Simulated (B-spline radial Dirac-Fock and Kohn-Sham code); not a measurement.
# The L2-M23M23 Auger spectrum of Th¹²⁺

System: Th¹²⁺ in the configuration [Xe] 4f14 5d10.

Calculated with a B-spline atomic structure program, using Dirac-Fock (average of configuration) total-energy differences with a finite nucleus, the Breit interaction including its frequency dependence, and self-energy and vacuum-polarisation corrections. The two-hole levels come from diagonalising the Coulomb interaction among the jj configurations; intensities are independent-particle Coulomb rates. Kinetic energies are from the vacuum level. Correlation and solid-state effects are left out.

```csv
kinetic energy (eV),J,leading jj holes (weight),leading LS term (weight),intensity (%)
9722.1,0,M2M2 (1.00),³P0 (0.65),27.8
10517.8,2,M2M3 (1.00),¹D2 (0.68),48.6
10529.9,1,M2M3 (1.00),³P1 (1.00),22.5
11289.6,0,M3M3 (1.00),¹S0 (0.65),0.7
11313.6,2,M3M3 (1.00),³P2 (0.68),0.4
```

The strongest line, by its leading LS label ¹D2, lies at 10517.8 eV. The mean weight of the leading component is 1.00 in jj and 0.73 in LS coupling, so jj labels describe these levels better.
